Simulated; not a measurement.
Reactions of GeH₇NSi, SMILES `[SiH3][NH][GeH3]`.

Isolated molecules relaxed with PBE0-D4/def2-TZVP; ΔE leaves out vibrations. CCSD(T)/CBS adds triple-zeta CCSD(T) − MP2 to the extrapolated MP2 energy (def2 sets, frozen cores). This one scheme is used for every species, atoms too. Functionals use def2-TZVPP. No spin–orbit coupling; open shells (•) take unrestricted orbitals. Spin–orbit coupling would lower the free atoms: a little for Cl. Bonds to Br, Ge are less sure, by a few kJ/mol each and by 10 to 20 or more in all where they break to atoms, as the def2 sets lack core-valence functions. Scalar relativity is left out up to krypton. Each species was taken in one conformer, which may not be the lowest. Close contacts that the SMILES don't draw, and that count in the energies: O···B 1.68 Å in `BCO`.

```tsv
reaction	B2PLYP (eV)	PBE-D4 (eV)
`[SiH3][NH][GeH3]` + `[SiH3]S` → `[SiH3][S][GeH3]` + `N[SiH3]`	-0.42	-0.51
`[SiH3][NH][GeH3]` + `O[Si](F)(Cl)Cl` → `F[Si](Cl)(Cl)[O][GeH3]` + `N[SiH3]`	-0.40	-0.35
`[SiH3][NH][GeH3]` + `[SiH3]`• → `[SiH3][N][GeH3]`• + SiH₄	0.82	0.82
`[SiH3][NH][GeH3]` + `OB(O)O` → `OB(O)[O][GeH3]` + `N[SiH3]`	-0.23	-0.18
`[SiH3][NH][GeH3]` + `BO[SiH2]B` → `BO[SiH2][GeH3]` + `BN[SiH3]`	-1.78	-1.88
`[SiH3][NH][GeH3]` + `BCO` → `BCO[SiH3]` + `[NH2][GeH3]`	-0.37	-0.21
`[SiH3][NH][GeH3]` + `F[C](F)F`• → `[SiH3][N][GeH3]`• + `FC(F)F`	0.14	0.13
`[SiH3][NH][GeH3]` + `[OH][Al]([OH])[Br]` → `[OH][Al]([Br])[O][SiH3]` + `[NH2][GeH3]`	-0.57	-0.47
`[SiH3][NH][GeH3]` + Cl• → `[SiH3][N][GeH3]`• + HCl	0.41	0.17
`[SiH3][NH][GeH3]` + `[OH][Ge][Cl]` → `[SiH3][O][Ge][Cl]` + `[NH2][GeH3]`	-0.44	-0.37
```

**Question.** Give the CCSD(T)/CBS values in the same order. (Estimate.)

**Answer.** The program gave: -0.44, -0.37, 0.88, -0.19, -1.76, -0.30, 0.13, -0.54, 0.43, -0.42 eV.

Largest T1 diagnostic: 0.016, for `[SiH3][N][GeH3]`•.

Wall times of runs on species here (2 to 11 atoms): PBE-D4/def2-TZVPP single point (24 runs), 0.25 to 4.4 s each on 2 to 4 threads, plus one NVIDIA H100 GPU for one of the runs; PBE0-D4/def2-TZVP vibrational analysis (22 runs), 1.5 s to 2.4 min each on 2 to 4 threads, plus one NVIDIA H100 GPU for one of the runs. They ran on various AMD EPYC, Arm Neoverse and Intel Xeon processors (where recorded). Some hosts and some GPUs were shared, so the times are rough. The program was a development build.
